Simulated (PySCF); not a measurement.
ethynylcyclobutane (C6H8), SMILES C#CC1CCC1.

Geometry optimised at B3LYP-D3(BJ)/def2-SVP.

Two levels are set side by side: PBE/def2-TZVP (PySCF) and ωB97X/def2-TZVP (PySCF). Same geometry, gas phase. Differences are taken from unrounded values.

```
quantity                     ωB97X    PBE  PBE minus ωB97X
---------------------------  -----  -----  ---------------
orbital gap (eV)             12.87   6.21            -6.66
highest occupied level (eV)  -9.89  -6.31             3.58
lowest empty level (eV)       2.98  -0.10            -3.08
dipole moment (D)             0.88   0.93             0.05
mean polarisability (bohr³)   66.6   69.6              3.0
```

PBE's occupied levels lie high since its potential decays too fast outside the molecule; exact exchange lowers them and widens the gap. Loosely held outer electrons make PBE densities more polarisable. Differences between two approximate levels are no errors against the true value.

Rough cost on one machine, each run with all the roots and properties that it gave: ωB97X against PBE within a factor of 2.
